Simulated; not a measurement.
Results of a calculation; reference values are marked as such.
All-electron atom: the radon ion Rn+ in [Xe] 4f14 5d(up 5, down 4) 6s2 6p6 (not the ground configuration).

Level of theory: scalar-relativistic Kohn-Sham, BLYP, spin-polarised, spherical densities, finite nucleus; Fermi nuclear charge, rms radius 5.6915 fm (a radial shooting solver on a logarithmic mesh with Libxc functionals).

Energy parts (Ry):
total: -47093.1497
kinetic: 53964.5304
electron-nucleus: -118021.3694
Hartree: 17803.4296
exchange-correlation: -839.7403

Orbitals (lengths in bohr, moments of r in powers of bohr):
orbital  occ.  eigenvalue (Ry)   <1/r>
1s up       1        -7245.288   109.2
1s down     1        -7245.287   109.2
2s up       1        -1320.522   25.70
2s down     1        -1320.511   25.70
2p up       3        -1120.476   22.18
2p down     3        -1120.467   22.18
3s up       1        -324.7734   9.515
3s down     1        -324.7687   9.515
3p up       3        -268.1795   8.506
3p down     3        -268.1744   8.506
3d up       5        -213.8185   7.950
3d down     5        -213.8103   7.950
4s up       1        -78.31582   4.123
4s down     1        -78.30518   4.123
4p up       3        -59.77572   3.680
4p down     3        -59.76578   3.680
4d up       5        -39.36980   3.318
4d down     5        -39.35827   3.318
4f up       7        -17.12618   2.952
4f down     7        -17.11274   2.953
5s up       1        -15.97439   1.796
5s down     1        -15.91964   1.798
5p up       3        -10.52874   1.552
5p down     3        -10.46631   1.553
5d up       5         -4.46630   1.241
5d down     4         -4.40445   1.239
6s up       1         -2.41568  0.7268
6s down     1         -2.39488  0.7231
6p up       3         -1.25489  0.5633
6p down     3         -1.24579  0.5603

The highest occupied level is 6p down at -16.950 eV. The spin density at the nucleus is -1.005 e/bohr^3 (1s -0.236, 2s -2.018, 3s 0.114, 4s 2.115, 5s -9.578, 6s 8.596). The electron density at the nucleus is 4.096e+06 e/bohr^3 (large components only). Summed over all electrons, <r^2> = 66.73 bohr^2, which gives a Langevin (diamagnetic) susceptibility term of -52.8 x 10^-6 cm^3/mol. Spin moment in Bohr magnetons: 1. The density falls to 0.001 e/bohr^3 at r = 4.26 bohr.

The calculation behind this took 0.37 s (wall time) on one thread (processor not recorded).
